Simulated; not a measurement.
Results of a calculation; reference values are marked as such.
U IV, 89 electrons, occupied as [Hg] 5f3 6p5.5 6d0.5 (fractional occupations, a model configuration). Code: a radial shooting solver on a logarithmic mesh with Libxc functionals. Model: Dirac Kohn-Sham, RPBE, spin-unpolarised, spherical densities, point nucleus; open shells fill j = l - 1/2 first.

Unscreened Slater integrals over Kohn-Sham orbitals (hartree). Large and small components are both included. Empty in this configuration: 5f7/2.

integral            value
F0(6d3/2,6d3/2)   0.36021
F2(6d3/2,6d3/2)   0.19435
F0(6d3/2,5f5/2)   0.43136
F2(6d3/2,5f5/2)   0.16044
G1(6d3/2,5f5/2)   0.10525
G3(6d3/2,5f5/2)  0.078070
F0(6d3/2,6p3/2)   0.40742
F2(6d3/2,6p3/2)   0.20457
G1(6d3/2,6p3/2)   0.23564
G3(6d3/2,6p3/2)   0.14840
F0(6d3/2,6p1/2)   0.42058
G1(6d3/2,6p1/2)   0.19040
F0(6d3/2,5f7/2)   0.42945
F2(6d3/2,5f7/2)   0.16287
G3(6d3/2,5f7/2)  0.081564
G5(6d3/2,5f7/2)  0.061061
F0(5f5/2,5f5/2)   0.65509
F2(5f5/2,5f5/2)   0.32331
F4(5f5/2,5f5/2)   0.20943
F0(5f5/2,6p3/2)   0.54262
F2(5f5/2,6p3/2)   0.24770
G2(5f5/2,6p3/2)   0.17171
G4(5f5/2,6p3/2)   0.12599
F0(5f5/2,6p1/2)   0.58896
G2(5f5/2,6p1/2)   0.21953
F0(5f5/2,5f7/2)   0.64741
F2(5f5/2,5f7/2)   0.31921
F4(5f5/2,5f7/2)   0.20666
G2(5f5/2,5f7/2)   0.31890
G4(5f5/2,5f7/2)   0.20649
G6(5f5/2,5f7/2)   0.15085
F0(6p3/2,6p3/2)   0.48934
F2(6p3/2,6p3/2)   0.26917
F0(6p3/2,6p1/2)   0.51693
G2(6p3/2,6p1/2)   0.26890
F0(6p3/2,5f7/2)   0.53873
F2(6p3/2,5f7/2)   0.24881
G2(6p3/2,5f7/2)   0.17650
G4(6p3/2,5f7/2)   0.12887
F0(6p1/2,6p1/2)   0.55238
F0(6p1/2,5f7/2)   0.58390
G4(6p1/2,5f7/2)   0.15961
F0(5f7/2,5f7/2)   0.63999
F2(5f7/2,5f7/2)   0.31545
F4(5f7/2,5f7/2)   0.20414
F6(5f7/2,5f7/2)   0.14910

Run time: the calculation behind this took 0.24 s on one thread (processor not recorded).
